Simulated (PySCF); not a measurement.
Intended: Cl2Se, charge -1, doublet, geometry from GFN2-xTB (a state made from the parent by changing its charge; the spin is typed, not shown lowest) (in this run its highest filled SCF level lies above zero, so its values depend strongly on the basis, on diffuse functions most of all), PySCF with M06L/def2-SV(P).

Input for PySCF:
```python
from pyscf import gto, scf, dft

mol = gto.M(
    atom='''
Se
Cl 1 2.141002
Cl 1 2.706219 2 91.948772
''',
    basis='def2-sv(pp)',
    charge=-1,
    spin=1,
    verbose=5,
)

mf = dft.UKS(mol)
mf.xc = 'm06l'
mf.kernel()
```

Output, abridged:

```
Traceback (most recent call last):
  File "site-packages/pyscf/gto/basis/__init__.py", line 695, in load
  File "site-packages/basis_set_exchange/api.py", line 213, in get_basis
  File "site-packages/basis_set_exchange/api.py", line 84, in _get_basis_metadata
KeyError: 'Basis set def2-sv(pp) does not exist'

During handling of the above exception, another exception occurred:

Traceback (most recent call last):
  File "input.py", line 3, in <module>
  File "site-packages/pyscf/gto/mole.py", line 119, in M
  File "site-packages/pyscf/gto/mole.py", line 2563, in build
  File "site-packages/pyscf/gto/mole.py", line 458, in format_basis
  File "site-packages/pyscf/gto/mole.py", line 493, in converter
  File "site-packages/pyscf/gto/mole.py", line 486, in load
  File "site-packages/pyscf/gto/basis/__init__.py", line 698, in load
pyscf.lib.exceptions.BasisNotFoundError: def2-sv(pp)
```

Q: Why isn't this the intended calculation, and what should change?

A: The basis name is misspelt as def2-sv(pp). The program stops before any SCF cycle: `pyscf.lib.exceptions.BasisNotFoundError: def2-sv(pp)`. Mend: type def2-SV(P).
```diff
 ''',
-    basis='def2-sv(pp)',
+    basis='def2-sv(p)',
     charge=-1,
```
The mended run converges to -3321.35181 Eh.
